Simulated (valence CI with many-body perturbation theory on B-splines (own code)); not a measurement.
## Ac⁸³⁺: E2, E3, M1, M2 decay

Level of theory: valence CI with perturbative core correlation (CI+MBPT): four valence electrons over a frozen Dirac-Fock core [He], radial functions for each j: 11 s, 11 p, 10 d, 8 f, 5 g, 2 h, with the one-electron correlation potential Σ1 (screened to all orders), the two-electron term Σ2, the three-electron term Σ3, Breit, model QED; selected single and double excitations, second order for the rest, scaled by the run's own slope (own B-spline code, finite nucleus).

No measured spectrum was set against this ion. As an estimate, large intervals hold to a few tenths of a per cent, small ones and those within an open d or f shell to about a per cent. Among the levels kept, up to 1000 cm⁻¹ of a level comes from second order outside the variational space, and about a tenth of that is noise between levels of different J, which matters for small intervals.

Lines 1 to 50 of 87 in falling wavelength, among levels below 23661 eV, chosen from the decays that carry over 1 % of a level's rate. Wavelengths and rates use the calculated energies. Electric multipoles are in the length gauge, E1 and E2 with the static RPA response of the core. Weak lines are less certain than strong ones. Lines between different terms over intervals too small for the method are left out, as are lines whose strength nearly cancels.

Levels are named by their leading jj configuration (3d3/2^4 stands for four electrons in 3d with j = 3/2), which in mixed levels can hold well under half, so a name can repeat and another be missing. Letters in brackets count levels of one name in rising energy.

| λ vac (Å) | Upper | Lower | Type | A (s⁻¹) | Branch % |
| --- | --- | --- | --- | --- | --- |
| 3.695 | (2s 2p1/2 2p3/2^2) J=2 [a] | (2s 2p1/2^2 2p3/2) J=2 | M1 | 2.56e+11 | 1.3 |
| 3.658 | (2s^2 2p1/2 2p3/2) J=1 | (2s^2 2p1/2^2) J=0 | M1 | 2.27e+11 | 100.0 |
| 3.640 | (2s^2 2p1/2 2p3/2) J=2 | (2s^2 2p1/2^2) J=0 | E2 | 2.73e+09 | 100.0 |
| 3.612 | (2s^2 2p3/2^2) J=2 | (2s^2 2p1/2 2p3/2) J=2 | M1 | 1.75e+11 | 21.4 |
| 3.594 | (2s^2 2p3/2^2) J=2 | (2s^2 2p1/2 2p3/2) J=1 | M1 | 1.74e+11 | 21.3 |
| 3.592 | (2s^2 2p3/2 3d5/2) J=4 | (2s^2 2p1/2 3d5/2) J=3 | M1 | 1.51e+11 | 3.1 |
| 3.510 | (2s^2 2p3/2^2) J=0 | (2s^2 2p1/2 2p3/2) J=1 | M1 | 3.68e+11 | 42.4 |
| 0.9615 | (2s 2p1/2^2 3p1/2) J=0 | (2s 2p1/2^2 2p3/2) J=1 | M1 | 4.16e+11 | 3.1 |
| 0.9548 | (2s^2 2p3/2 3p1/2) J=2 | (2s^2 2p3/2^2) J=0 | E2 | 1.70e+12 | 9.0 |
| 0.9533 | (2s^2 2p1/2 3p1/2) J=1 | (2s^2 2p1/2 2p3/2) J=2 | E2 | 4.41e+12 | 43.7 |
| 0.9533 | (2s^2 2p1/2 3p1/2) J=1 | (2s^2 2p1/2 2p3/2) J=2 | M1 | 3.53e+11 | 3.5 |
| 0.9531 | (2s 2p1/2^2 3p1/2) J=0 | (2s 2p1/2^2 2p3/2) J=2 | E2 | 8.79e+12 | 66.1 |
| 0.9520 | (2s^2 2p1/2 3p1/2) J=1 | (2s^2 2p1/2 2p3/2) J=1 | E2 | 4.42e+12 | 43.7 |
| 0.9488 | (2s^2 2p3/2 3p1/2) J=1 | (2s^2 2p3/2^2) J=2 | E2 | 4.45e+12 | 21.5 |
| 0.9488 | (2s^2 2p3/2 3p1/2) J=1 | (2s^2 2p3/2^2) J=2 | M1 | 3.51e+11 | 1.7 |
| 0.9488 | (2s^2 2p3/2 3p1/2) J=2 | (2s^2 2p3/2^2) J=2 | E2 | 6.18e+12 | 32.7 |
| 0.9488 | (2s^2 2p3/2 3p1/2) J=2 | (2s^2 2p3/2^2) J=2 | M1 | 2.11e+11 | 1.1 |
| 0.9483 | (2s^2 2p1/2 3p1/2) J=0 | (2s^2 2p1/2 2p3/2) J=2 | E2 | 8.77e+12 | 51.1 |
| 0.9471 | (2s^2 2p1/2 3p1/2) J=0 | (2s^2 2p1/2 2p3/2) J=1 | M1 | 4.10e+11 | 2.4 |
| 0.8937 | (2s 2p1/2 2p3/2 3p3/2) J=4 | (2s 2p1/2 2p3/2^2) J=2 [b] | E2 | 3.24e+11 | 2.2 |
| 0.8914 | (2s^2 2p3/2 3d5/2) J=4 | (2s 2p1/2 2p3/2^2) J=2 [b] | E2 | 5.06e+10 | 1.1 |
| 0.8856 | (2s 2p1/2 2p3/2 3p3/2) J=4 | (2s 2p1/2 2p3/2^2) J=3 | E2 | 2.53e+12 | 16.9 |
| 0.8850 | (2s 2p1/2 2p3/2 3p3/2) J=0 [b] | (2s 2p1/2 2p3/2^2) J=2 [b] | E2 | 5.16e+12 | 4.4 |
| 0.8850 | (2s^2 2p3/2 3p3/2) J=2 | (2s^2 2p3/2^2) J=0 | E2 | 1.83e+12 | 6.0 |
| 0.8850 | (2s 2p1/2 2p3/2 3p3/2) J=3 [a] | (2s 2p1/2 2p3/2^2) J=2 [a] | E2 | 2.92e+12 | 3.8 |
| 0.8844 | (2p1/2^2 2p3/2 3p3/2) J=0 | (2p1/2^2 2p3/2^2) J=2 | E2 | 8.79e+12 | 1.1 |
| 0.8841 | (2s 2p1/2 2p3/2 3p3/2) J=1 [d] | (2s 2p1/2 2p3/2^2) J=2 [b] | E2 | 2.89e+12 | 1.4 |
| 0.8837 | (2s 2p1/2 2p3/2 3p3/2) J=1 [d] | (2s 2p1/2 2p3/2^2) J=1 [a] | E2 | 2.63e+12 | 1.3 |
| 0.8834 | (2s^2 2p3/2 3d5/2) J=4 | (2s 2p1/2 2p3/2^2) J=3 | E2 | 4.24e+11 | 8.8 |
| 0.8833 | (2s^2 2p1/2 3p3/2) J=2 | (2s^2 2p1/2 2p3/2) J=2 | E2 | 3.16e+12 | 15.5 |
| 0.8832 | (2s^2 2p1/2 3p3/2) J=1 | (2s^2 2p1/2 2p3/2) J=2 | E2 | 2.28e+12 | 14.2 |
| 0.8827 | (2s 2p1/2 2p3/2 3p3/2) J=4 | (2s 2p1/2 2p3/2^2) J=2 [a] | E2 | 1.62e+11 | 1.1 |
| 0.8823 | (2s^2 2p3/2 3p3/2) J=3 | (2s^2 2p3/2^2) J=2 | E2 | 3.62e+12 | 12.3 |
| 0.8822 | (2s^2 2p3/2 3p3/2) J=1 | (2s^2 2p3/2^2) J=2 | E2 | 3.63e+12 | 11.7 |
| 0.8822 | (2s^2 2p1/2 3p3/2) J=2 | (2s^2 2p1/2 2p3/2) J=1 | E2 | 1.37e+12 | 6.7 |
| 0.8821 | (2s^2 2p1/2 3p3/2) J=1 | (2s^2 2p1/2 2p3/2) J=1 | E2 | 2.29e+12 | 14.3 |
| 0.8776 | (2s^2 2p3/2 3p3/2) J=0 | (2s^2 2p3/2^2) J=2 | E2 | 9.23e+12 | 24.1 |
| 0.8743 | (2s 2p1/2 2p3/2 3p3/2) J=0 [b] | (2s 2p1/2 2p3/2^2) J=2 [a] | E2 | 1.26e+12 | 1.1 |
| 0.8643 | (2s 2p1/2 2p3/2 3d5/2) J=5 | (2s 2p1/2 2p3/2^2) J=3 | M2 | 3.65e+11 | 52.8 |
| 0.8643 | (2s 2p1/2 2p3/2 3d5/2) J=5 | (2s 2p1/2 2p3/2^2) J=3 | E3 | 2.13e+10 | 3.1 |
| 0.8608 | (2s^2 2p3/2 3d5/2) J=4 | (2s^2 2p3/2^2) J=2 | M2 | 3.14e+11 | 6.5 |
| 0.7140 | (2s 2p1/2 2p3/2 3p3/2) J=3 [a] | (2s 2p1/2^2 2p3/2) J=2 | E2 | 1.31e+12 | 1.7 |
| 0.7125 | (2s 2p1/2 2p3/2 3p3/2) J=4 | (2s 2p1/2^2 2p3/2) J=2 | E2 | 3.24e+12 | 21.7 |
| 0.7111 | (2s^2 2p3/2 3d5/2) J=4 | (2s 2p1/2^2 2p3/2) J=2 | E2 | 1.82e+12 | 37.9 |
| 0.7110 | (2s 2p1/2 2p3/2 3p3/2) J=1 [d] | (2s 2p1/2^2 2p3/2) J=1 | E2 | 3.10e+12 | 1.5 |
| 0.7108 | (2s^2 2p1/2 3p3/2) J=2 | (2s^2 2p1/2^2) J=0 | E2 | 4.63e+12 | 22.7 |
| 0.7107 | (2s^2 2p1/2 3p3/2) J=1 | (2s^2 2p1/2^2) J=0 | M1 | 2.54e+11 | 1.6 |
| 0.7091 | (2s^2 2p3/2 3p3/2) J=3 | (2s^2 2p1/2 2p3/2) J=2 | E2 | 2.36e+12 | 8.0 |
| 0.7090 | (2s^2 2p3/2 3p3/2) J=1 | (2s^2 2p1/2 2p3/2) J=2 | E2 | 5.09e+12 | 16.3 |
| 0.7084 | (2s^2 2p3/2 3p3/2) J=3 | (2s^2 2p1/2 2p3/2) J=1 | E2 | 3.50e+12 | 11.9 |

The calculation behind this needed 88 s (wall time) on one thread of Arm Neoverse V2. The host was shared, so the time is rough.
